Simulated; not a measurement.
The gradient vanishes at this geometry of BFH (charge +1), reached from a start meant as [BFH]+ (point group Cs).

```xyz
3

B      1.3287     0.0152     0.1154
F     -0.2824     0.0283    -0.2440
H     -1.0479    -0.0678     0.3211
```
Charge +1, spin multiplicity 1.

Question: A frequency calculation with PBE0-D3(BJ)/def2-TZVP, restricted follows. What does it show?

Answer: Minimum. Modes (cm⁻¹): 373, 511, 3611. The finite-difference Hessian keeps the D3 coordination weights fixed. Another start of this set ends 3.74 eV lower at this level (the intended structure, bonds B1–F2, B1–H3; C∞v).
